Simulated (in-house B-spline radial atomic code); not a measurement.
Spin-orbit splittings of orbital energies (j = l + 1/2 less j = l - 1/2) and ratios of mean radii (lower j over upper j) along the 59-electron series, configuration [Kr] 4d10 4f13. Computed with a B-spline radial code for spherical atoms: Dirac-Hartree-Fock, average of the configuration, finite nuclei.

For ions that NIST doesn't list, the configuration is carried over from the isoelectronic series.

```csv
ion,Z,splitting of 3p (eV),radius ratio of 3p,splitting of 3d (eV),radius ratio of 3d,splitting of 4f (eV),radius ratio of 4f
No43+,102,1559.12,0.85036,293.58,0.95252,23.15,0.98382
Lr44+,103,1645.63,0.84656,307.29,0.95154,24.532,0.98352
Rf45+,104,?,?,?,?,?,?
Db46+,105,1832.49,0.83868,336.18,0.94955,27.472,0.9829
Sg47+,106,1933.32,0.83459,351.39,0.94853,29.034,0.98258
Bh48+,107,2039.46,0.8304,367.12,0.94751,30.66,0.98226
Hs49+,108,2151.24,0.8261,383.4,0.94647,32.351,0.98193
Mt50+,109,2268.83,0.82171,400.23,0.94542,34.11,0.9816
Ds51+,110,2392.74,0.81719,417.62,0.94437,35.936,0.98127
Rg52+,111,2523.39,0.81256,435.59,0.9433,37.833,0.98093
Cn53+,112,2661.06,0.8078,454.16,0.94221,39.802,0.98058
Fl55+,114,2959.36,0.7979,493.13,0.94002,43.962,0.97988
Mc56+,115,3121.05,0.79274,513.55,0.9389,46.157,0.97952
Lv57+,116,?,?,?,?,?,?
Ts58+,117,?,?,?,?,?,?
Og59+,118,3662.51,0.7764,578.78,0.93548,53.219,0.97842
```

Problem. Fill in the row of Rf45+.

Solution. splitting of 3p (eV): 1736.68; radius ratio of 3p: 0.84267; splitting of 3d (eV): 321.48; radius ratio of 3d: 0.95055; splitting of 4f (eV): 25.971; radius ratio of 4f: 0.98321.

Problem. Fill in the row of Lv57+.

Solution. splitting of 3p (eV): 3291.66; radius ratio of 3p: 0.78745; splitting of 3d (eV): 534.63; radius ratio of 3d: 0.93777; splitting of 4f (eV): 48.43; radius ratio of 4f: 0.97916.

Problem. Fill in the row of Ts58+.

Solution. splitting of 3p (eV): 3471.95; radius ratio of 3p: 0.782; splitting of 3d (eV): 556.36; radius ratio of 3d: 0.93663; splitting of 4f (eV): 50.783; radius ratio of 4f: 0.97879.

Problem. With what power of Z does the column «splitting of 4f (eV)» change over this range?

Solution. A fit of the logarithm of its size against log Z from Z = 102 to 118 has slope 5.71. An unscreened hydrogenic electron would give 4 at low Z; screening makes the apparent power larger near the neutral end, and relativity raises it again at high Z.

Time and hardware: 16 timed runs behind this took 0.57 to 1.4 s of wall time each (median 0.93 s), on one thread (processor not recorded).
